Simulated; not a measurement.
Results of a calculation; reference values are marked as such.
Am, configuration [Hg] 5f7 6p4 7s2 6f2 (not the ground configuration).

Level of theory: scalar-relativistic Kohn-Sham, PBE, spin-polarised, spherical densities, finite nucleus; open shells are filled with parallel spins first (spin-orbit coupling, left out, can overturn this in heavy ions); Fermi nuclear charge, rms radius 5.9048 fm (a radial shooting solver on a logarithmic mesh with Libxc functionals).

Energy parts (eV):
part                       energy
total                  -826254.92
kinetic                 983812.23
electron-nucleus      -2101407.52
Hartree                 304946.04
exchange-correlation    -13605.67

Orbitals (lengths in bohr, moments of r in powers of bohr; r(max) is where P^2 peaks):
orbital  occ.  eigenvalue (eV)    r(max)
1s up       1        -125415.3  0.007663
1s down     1        -125415.2  0.007663
2s up       1        -23755.29   0.04596
2s down     1        -23755.23   0.04596
2p up       3        -19524.62   0.03962
2p down     3        -19524.54   0.03962
3s up       1        -6070.754    0.1303
3s down     1        -6069.935    0.1303
3p up       3        -4904.783    0.1339
3p down     3        -4903.920    0.1338
3d up       5        -3939.154    0.1096
3d down     5        -3938.471    0.1096
4s up       1        -1585.983    0.2897
4s down     1        -1585.407    0.2897
4p up       3        -1205.344    0.3110
4p down     3        -1204.850    0.3111
4d up       5        -838.3877    0.3138
4d down     5        -837.8425    0.3138
4f up       7        -455.8659    0.2708
4f down     7        -455.0389    0.2709
5s up       1        -368.3790    0.5973
5s down     1        -365.7230    0.5963
5p up       3        -249.2075    0.6653
5p down     3        -245.7772    0.6638
5d up       5        -128.0652    0.7485
5d down     5        -123.7666    0.7453
6s up       1         -67.6659     1.261
6s down     1         -62.0348     1.260
6p up       3         -38.4891     1.501
6p down     1         -33.6374     1.515
5f up       7         -19.1648    0.9568
5f down     0         -14.0403    0.9464
7s up       1         -11.9415     2.925
7s down     1         -10.8048     3.040
6f up       2          -0.6407     8.572

The highest occupied level is 6f up at -0.641 eV. The configuration is held as typed, so some empty levels lie below it. The density falls to 0.001 e/bohr^3 at r = 4.95 bohr. Spin moment in Bohr magnetons: 11.

Timing: the calculation behind this took 0.5 s of wall time on one thread (processor not recorded).
